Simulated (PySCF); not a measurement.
Work out the structure from these simulated measurements.

Formula: C4H7NSi.

* NMR, other nuclei: isotropic shieldings of nuclei other than C and H, by class: -103 (1 N), 423 (1 Si) ppm [GIAO PBE0/pcSseg-1]
* Dipole: 1.47 D [PBE0/def2-SVPD]
* UV, first state: lowest singlet excitation: 4.19 eV (296 nm, f = 0.001) [TDDFT PBE0/def2-SVPD]
* Triplet: lowest triplet excitation (Tamm–Dancoff): 3.61 eV [TDA PBE0/def2-SVPD]
* 13C NMR: chemical shifts (computed TMS as zero) by class: 174.9 (1 C), 81.7 (1 C), 79.7 (1 C), 31.9 (1 C) ppm [GIAO PBE0/pcSseg-1]
* 1H NMR: chemical shifts (computed TMS as zero) by class: 8.55 (1 H), 5.02 (3 H), 3.14 (2 H), 1.68 (1 H) ppm [GIAO PBE0/pcSseg-1]
* Rotational structure: rotational constants A, B, C: 9.331, 1.181, 1.144 GHz [GFN2-xTB]

The electronic properties come from PySCF, for the isolated species, density fitting. Levels stand in brackets. Isolated species at its GFN2-xTB geometry (one conformer only). Each NMR value is the plain mean over a class of atoms that symmetry, rotation or inversion makes alike.

Problem. Propose a structure and show how it fits.

Solution. Numbering: `[CH:1]#[C:2][CH2:3]/[CH:4]=[N:5]\[SiH3:6]`. Its formula, C4H7NSi, gives 3 degrees of unsaturation: 0 rings and 3 π bonds in the structure found. 4 carbons fall into 4 classes; from least to most shielded: C=N carbon [C4] (174.9 ppm), alkyne carbon [C2] (81.7 ppm), terminal alkyne carbon [C1] (79.7 ppm), propargylic carbon [C3] (31.9 ppm). Hydrogen classes from least to most shielded: 1 H on a C=N carbon, C4 (8.55 ppm), 3 H on an SiH3 silicon, Si6 (5.02 ppm), 2 H on a propargylic carbon, C3 (3.14 ppm), 1 H on a terminal alkyne carbon, C1 (1.68 ppm). The other shieldings belong to: -103 ppm, C=N nitrogen [N5]; 423 ppm, SiH3 silicon [Si6]. S1 is mainly HOMO→LUMO (weight 0.97); the largest Löwdin shares of the orbital it empties are 0.50 on the C=N nitrogen, 0.12 on the C=N carbon, 0.10 on the SiH3 silicon and 0.07 on the propargylic carbon, of the orbital it fills 0.36 on the C=N carbon, 0.30 on the C=N nitrogen, 0.07 on the SiH3 silicon and 0.07 on the propargylic carbon. The optimised geometry has point group C1 and is an asymmetric top. Structure: `C(/CC#C)=N/[SiH3]`. Computed isomers that give other values at the same levels: `C/C([SiH3])=C/C#N` (rotational constant A: 4.144 GHz; this holds for the one conformer computed); `C#C/C=N/C[SiH3]` (13C chemical shifts (computed TMS as zero) by class: 144.0 (1 C), 87.6 (1 C), 86.4 (1 C), 52.0 (1 C) ppm); `C=N[SiH2]C1C=C1` (13C chemical shifts (computed TMS as zero) by class: 170.2 (1 C), 120.3 (2 C), 6.3 (1 C) ppm). The assignments are read from this structure; whether some other isomer fits the data as well wasn't checked.

The values belong to the conformer `[CH:1]#[C:2][CH2:3]/[CH:4]=[N:5]\[SiH3:6]`: C2–C3–C4–N5 -131°.

Run times: 5 timed runs behind this (inputs of 13 atoms) took 13 to 36 s of wall time each (median 22 s), on one thread of Arm Neoverse N1 or Arm Neoverse V2 (where recorded). For example: PBE0/pcSseg-1 NMR shielding (3 runs), 13 to 28 s each; TDDFT PBE0/def2-SVPD, 22 s. This isn't a like-for-like benchmark. Some hosts were shared, so the times are rough.
